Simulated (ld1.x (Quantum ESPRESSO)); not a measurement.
# Scattering properties, TM potential for plutonium

```
Element                 : plutonium (Pu)
Generator               : ld1.x (Quantum ESPRESSO) 7.5
Type                    : norm-conserving Troullier–Martins (Kleinman–Bylander form)
Functional              : PBE
Relativity              : scalar-relativistic
Frozen core             : [Xe] 4f14 5d10
Valence charge          : 16
Reference configuration : 5f6 6s2 6p6 6d0 7s2 7p0
Partial waves           : 6s (bound): rc 2.20 bohr; 6p (bound): rc 2.20 bohr; 6d (bound, empty): rc 2.90 bohr; 5f (bound): rc 1.15 bohr
Local potential         : all-electron potential smoothed inside 2.70 bohr (lloc = -2)
Core correction         : Bessel-smoothed model core inside 0.65 bohr
```

Occupied shells without a wave of their own: 7s. They enter only through the test configuration that unscreens the potential, and ld1.x also counts them in the model core charge.

The phase is arctan(r·u′/u) with u = r·R(r), unwrapped; energies in Ry, scanned from -6 to 5 Ry. A pole is an energy at which the radial function vanishes at the test radius. The pseudo phase is shifted by a multiple of π to meet the all-electron one at the reference energy, and phase errors are pseudo minus all-electron; the curves can meet again beyond the range given. Levels narrower than the energy grid can be missing from the lists of poles.

Question: For each channel, where are the poles, and over which energies does the pseudopotential scatter like the atom?

Answer:

```tsv
channel	radius (bohr)	reference energy (Ry)	poles, all-electron	poles, pseudo	unbroken range about the reference energy with phases within 0.05 rad	phase error 1 Ry above the reference energy (rad)
s	3.16	-3.60	-3.57, 1.98	-3.57, 1.50	below -0.5	+0.000
p	3.16	-1.64	-1.48, 3.64	-1.48, 3.48	the whole range	+0.001
d	3.16	-0.10	0.80	0.79	below 2.6	-0.001
f	3.16	-0.14	-0.06, 3.61	-0.06, 4.32	below 0.9	+0.041
```

ld1.x takes every shell without a wave as core, so the model core holds the 7s electrons as well and exchange and correlation see them twice. This cancels in the reference configuration, but the file is broken for other ones, and its errors say nothing about a proper core correction.

Phases in the p channel:

```json
{"E (Ry)": "-6.00", "all-electron": "1.433", "pseudo": "1.433"}
{"E (Ry)": "-5.74", "all-electron": "1.430", "pseudo": "1.430"}
{"E (Ry)": "-5.48", "all-electron": "1.426", "pseudo": "1.426"}
{"E (Ry)": "-5.22", "all-electron": "1.422", "pseudo": "1.422"}
{"E (Ry)": "-4.96", "all-electron": "1.417", "pseudo": "1.417"}
{"E (Ry)": "-4.70", "all-electron": "1.412", "pseudo": "1.412"}
{"E (Ry)": "-4.44", "all-electron": "1.406", "pseudo": "1.406"}
{"E (Ry)": "-4.18", "all-electron": "1.399", "pseudo": "1.399"}
{"E (Ry)": "-3.92", "all-electron": "1.391", "pseudo": "1.392"}
{"E (Ry)": "-3.66", "all-electron": "1.383", "pseudo": "1.383"}
{"E (Ry)": "-3.40", "all-electron": "1.372", "pseudo": "1.372"}
{"E (Ry)": "-3.14", "all-electron": "1.358", "pseudo": "1.359"}
{"E (Ry)": "-2.88", "all-electron": "1.341", "pseudo": "1.341"}
{"E (Ry)": "-2.62", "all-electron": "1.316", "pseudo": "1.316"}
{"E (Ry)": "-2.36", "all-electron": "1.275", "pseudo": "1.275"}
{"E (Ry)": "-2.10", "all-electron": "1.183", "pseudo": "1.184"}
{"E (Ry)": "-1.84", "all-electron": "0.664", "pseudo": "0.665"}
{"E (Ry)": "-1.58", "all-electron": "-1.453", "pseudo": "-1.452"}
{"E (Ry)": "-1.32", "all-electron": "-1.664", "pseudo": "-1.663"}
{"E (Ry)": "-1.06", "all-electron": "-1.737", "pseudo": "-1.736"}
{"E (Ry)": "-0.80", "all-electron": "-1.786", "pseudo": "-1.786"}
{"E (Ry)": "-0.54", "all-electron": "-1.833", "pseudo": "-1.832"}
{"E (Ry)": "-0.28", "all-electron": "-1.886", "pseudo": "-1.885"}
{"E (Ry)": "-0.02", "all-electron": "-1.956", "pseudo": "-1.954"}
{"E (Ry)": "0.24", "all-electron": "-2.060", "pseudo": "-2.057"}
{"E (Ry)": "0.50", "all-electron": "-2.236", "pseudo": "-2.232"}
{"E (Ry)": "0.76", "all-electron": "-2.581", "pseudo": "-2.575"}
{"E (Ry)": "1.02", "all-electron": "-3.224", "pseudo": "-3.223"}
{"E (Ry)": "1.28", "all-electron": "-3.867", "pseudo": "-3.873"}
{"E (Ry)": "1.54", "all-electron": "-4.211", "pseudo": "-4.219"}
{"E (Ry)": "1.80", "all-electron": "-4.386", "pseudo": "-4.394"}
{"E (Ry)": "2.06", "all-electron": "-4.487", "pseudo": "-4.495"}
{"E (Ry)": "2.32", "all-electron": "-4.554", "pseudo": "-4.562"}
{"E (Ry)": "2.58", "all-electron": "-4.601", "pseudo": "-4.609"}
{"E (Ry)": "2.84", "all-electron": "-4.637", "pseudo": "-4.646"}
{"E (Ry)": "3.10", "all-electron": "-4.665", "pseudo": "-4.676"}
{"E (Ry)": "3.36", "all-electron": "-4.690", "pseudo": "-4.701"}
{"E (Ry)": "3.62", "all-electron": "-4.711", "pseudo": "-4.724"}
{"E (Ry)": "3.88", "all-electron": "-4.730", "pseudo": "-4.746"}
{"E (Ry)": "4.14", "all-electron": "-4.749", "pseudo": "-4.768"}
{"E (Ry)": "4.40", "all-electron": "-4.767", "pseudo": "-4.792"}
{"E (Ry)": "4.66", "all-electron": "-4.786", "pseudo": "-4.818"}
{"E (Ry)": "4.92", "all-electron": "-4.806", "pseudo": "-4.850"}
```

Timing: the calculation behind this took 3.5 s (wall time) on one thread (processor not recorded).
